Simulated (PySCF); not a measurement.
F2Ge, charge +1, doublet, at a GFN2-xTB geometry (a state made from the parent by changing its charge; the spin is typed, not shown lowest).

The PySCF input:
```python
from pyscf import gto, scf, dft

mol = gto.M(
    atom='''
Ge    0.009689   -0.006771    0.301893
F     0.795187    1.454606   -0.530416
F    -0.829637   -1.430529   -0.542983
''',
    basis='cc-pvdz',
    charge=1,
    spin=1,
    verbose=4,
)

mf = dft.UKS(mol)
mf.xc = 'r2scan'
mf.kernel()
```

Question: What is the computed HOMO energy (R2SCAN/cc-pVDZ run with PySCF)?

Answer: -16.51 eV

Question: Give the number of basis functions at the level R2SCAN/cc-pVDZ.

Answer: 55

Question: Estimate the Mulliken (on the basis functions themselves) charges in atom order that R2SCAN/cc-pVDZ returns for this input.

Answer: Ge1 1.32, F2 -0.16, F3 -0.16

These values belong to the state on which the SCF converged, which isn't shown to be the lowest.
